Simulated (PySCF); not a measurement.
C2H4O2, triplet, geometry from GFN2-xTB (a higher spin typed on purpose: for a closed-shell molecule this is an excited state). Base run: CCSD(T)/6-31G (PySCF).

Here is a job for PySCF.
```python
from pyscf import gto, scf, cc

mol = gto.M(
    atom='''
C    -1.29370611   -0.45495980    0.07134256
C     0.08819231    0.33727888    0.11862454
O     0.99930282   -0.36540853    0.85431055
O     0.29821376    0.79544544   -1.06284776
H    -2.03228451    0.19607021   -0.38031375
H    -1.19809768   -1.37897758   -0.49959502
H    -1.51107589   -0.65825986    1.11601260
H     1.59440817   -0.89304257    0.29239111
''',
    basis='6-31g',
    spin=2,
    verbose=4,
)

mf = scf.UHF(mol)
mf.kernel()

mycc = cc.CCSD(mf)
mycc.kernel()
et = mycc.ccsd_t()
print('E(CCSD(T)) = %.10f' % (mycc.e_tot + et))
mf.analyze()
```

Variants of this job, named by their change:

```json
[
 {"change": "base", "ΔE vs base (mEh)": "0.000", "MP2 correlation (Eh)": "-0.37196", "CC correlation without the perturbative part (Eh)": "-0.40746", "basis functions": "44", "core-seconds (rough)": "20"},
 {"change": "cc.diis_space = 3", "ΔE vs base (mEh)": "0.000", "MP2 correlation (Eh)": "-0.37196", "CC correlation without the perturbative part (Eh)": "-0.40746", "basis functions": "44", "core-seconds (rough)": "20"},
 {"change": "frozen = 3", "ΔE vs base (mEh)": "3.092", "MP2 correlation (Eh)": "-0.36862", "CC correlation without the perturbative part (Eh)": "-0.40442", "basis functions": "44", "core-seconds (rough)": "10"},
 {"change": "frozen = 5", "ΔE vs base (mEh)": "46.450", "MP2 correlation (Eh)": "-0.32806", "CC correlation without the perturbative part (Eh)": "-0.36157", "basis functions": "44", "core-seconds (rough)": "9"},
 {"change": "cc.level_shift = 0.2", "ΔE vs base (mEh)": "0.000", "MP2 correlation (Eh)": "-0.37196", "CC correlation without the perturbative part (Eh)": "-0.40746", "basis functions": "44", "core-seconds (rough)": "20"},
 {"change": "frozen = 4", "ΔE vs base (mEh)": "4.338", "MP2 correlation (Eh)": "-0.36730", "CC correlation without the perturbative part (Eh)": "-0.40320", "basis functions": "44", "core-seconds (rough)": "9"},
 {"change": "cc.iterative_damping = 0.8", "ΔE vs base (mEh)": "0.000", "MP2 correlation (Eh)": "-0.37196", "CC correlation without the perturbative part (Eh)": "-0.40746", "basis functions": "44", "core-seconds (rough)": "20"},
 {"change": "cc.conv_tol = 1e-5", "ΔE vs base (mEh)": "0.000", "MP2 correlation (Eh)": "-0.37196", "CC correlation without the perturbative part (Eh)": "-0.40746", "basis functions": "44", "core-seconds (rough)": "20"},
 {"change": "cart = on", "ΔE vs base (mEh)": "0.000", "MP2 correlation (Eh)": "-0.37196", "CC correlation without the perturbative part (Eh)": "-0.40746", "basis functions": "44", "core-seconds (rough)": "20"},
 {"change": "cc.direct = True", "ΔE vs base (mEh)": "0.000", "MP2 correlation (Eh)": "-0.37196", "CC correlation without the perturbative part (Eh)": "-0.40746", "basis functions": "44", "core-seconds (rough)": "30"}
]
```

Open shells are given as the SCF converged; they aren't shown to be the lowest states, and a large step between rows can be another state.
